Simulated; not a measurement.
Coulomb parameter of the 5f shell of the californium ion Cf+ in the model configuration [Rn] 5f10 7s1, as a second difference U = [E(n + 0.5) + E(n - 0.5) - 2 E(n)] / (0.5)^2 with all orbitals relaxed. "Bare": the charge of the atom changes with n. "Screened": the 7s shell takes up the change at fixed total charge, which measures U(5f,5f) + U(7s,7s) - 2 U(5f,7s). Method: scalar-relativistic Kohn-Sham, PBE, spin-unpolarised, spherical densities, finite nucleus; Fermi nuclear charge, rms radius 5.84 fm (estimated from 0.836 A^(1/3) + 0.57 fm); computed with a radial shooting solver on a logarithmic mesh with Libxc functionals.

\begin{tabular}{lrr}
case & configuration & E - E(n) (eV) \\ \hline
start & [Rn] 5f10 7s1 & 0.000 \\
bare +0.5 & [Rn] 5f10.5 7s1 & -3.886 \\
bare -0.5 & [Rn] 5f9.5 7s1 & 6.974 \\
screened +0.5 & [Rn] 5f10.5 7s0.5 & -0.256 \\
screened -0.5 & [Rn] 5f9.5 7s1.5 & 1.201 \\
\end{tabular}

U(bare) = 12.355 eV, U(screened by 7s) = 3.778 eV, against the Slater integral F0(5f,5f) = 21.012 eV with frozen orbitals.

Run times: 5 timed runs behind this took 0.13 to 0.14 s of wall time each (median 0.13 s), on one thread (processor not recorded).
